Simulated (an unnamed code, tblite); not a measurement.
Forces on (Me2Ga-mu-CCH)2 (C8H14Ga2) at its PBE-D4/def2-SVP geometry. Charge 0, multiplicity 1.

The xTB rows come from tblite.

GFN1-xTB (tblite), largest force 2.31 eV/Å:

```xyz
24
positions Å, forces eV/Å
Ga   -0.625   -0.693    1.094    0.100    0.111   -0.174
C    -2.262   -1.680    0.579   -0.422   -0.271   -0.062
C     0.310   -0.473    2.825    0.187    0.014    0.468
C     0.869   -1.272   -0.306    1.279   -1.867   -0.455
C     1.556   -2.275   -0.551   -0.654    0.960    0.229
Ga    0.626    0.692   -1.094   -0.099   -0.111    0.174
C     2.264    1.682   -0.588    0.420    0.272    0.060
C    -0.317    0.470   -2.820   -0.189   -0.015   -0.471
C    -0.864    1.273    0.310   -1.274    1.867    0.461
C    -1.548    2.277    0.558    0.653   -0.960   -0.231
H    -2.473   -1.534   -0.499   -0.118   -0.192    0.409
H    -3.131   -1.314    1.162    0.205   -0.300   -0.322
H    -2.133   -2.764    0.771   -0.265    0.383   -0.137
H     0.625   -1.460    3.219   -0.046    0.482    0.036
H     1.208    0.161    2.696   -0.275   -0.250    0.280
H    -0.361    0.009    3.564    0.419   -0.210   -0.126
H     2.157   -3.151   -0.766   -0.346    0.502    0.125
H     2.147    2.760   -0.815    0.260   -0.381    0.153
H     2.461    1.567    0.495    0.125    0.178   -0.412
H     3.136    1.291   -1.150   -0.206    0.312    0.310
H    -1.186   -0.205   -2.697    0.264    0.271   -0.277
H     0.366    0.034   -3.578   -0.429    0.189    0.139
H    -0.679    1.451   -3.188    0.068   -0.481   -0.049
H    -2.147    3.154    0.777    0.344   -0.502   -0.128
```

GFN2-xTB (tblite), largest force 1.80 eV/Å:

```
Ga 0.187 0.207 -0.327
C -0.492 -0.296 -0.156
C 0.283 0.066 0.519
C 1.000 -1.459 -0.355
C -0.551 0.809 0.192
Ga -0.186 -0.206 0.326
C 0.490 0.298 0.154
C -0.285 -0.068 -0.520
C -0.996 1.459 0.360
C 0.550 -0.809 -0.193
H -0.045 -0.133 0.380
H 0.231 -0.259 -0.286
H -0.210 0.381 -0.112
H -0.068 0.445 -0.006
H -0.276 -0.229 0.184
H 0.367 -0.204 -0.157
H -0.493 0.716 0.177
H 0.205 -0.380 0.127
H 0.050 0.121 -0.382
H -0.231 0.269 0.274
H 0.268 0.248 -0.182
H -0.378 0.185 0.170
H 0.089 -0.442 -0.006
H 0.490 -0.717 -0.182
```

PBE-D4/def2-TZVP (unnamed code), largest force 1.05 eV/Å:

```
Ga -0.012 -0.009 0.018
C -0.246 -0.150 -0.075
C 0.139 0.031 0.260
C 0.581 -0.848 -0.206
C -0.382 0.563 0.132
Ga 0.012 0.010 -0.019
C 0.245 0.150 0.074
C -0.143 -0.030 -0.263
C -0.579 0.849 0.208
C 0.382 -0.563 -0.133
H 0.049 -0.048 0.300
H 0.233 -0.104 -0.163
H -0.041 0.295 -0.054
H -0.083 0.272 -0.102
H -0.247 -0.177 0.048
H 0.188 -0.132 -0.197
H -0.204 0.296 0.075
H 0.038 -0.293 0.064
H -0.044 0.038 -0.302
H -0.234 0.111 0.156
H 0.241 0.191 -0.046
H -0.193 0.119 0.205
H 0.099 -0.274 0.095
H 0.203 -0.296 -0.077
```

Wall-clock with 24 atoms in the input: PBE-D4/def2-TZVP single point in the unnamed code, 11 s on 4 threads on Arm Neoverse V2. The hosts were shared, and the unnamed code was a development build.
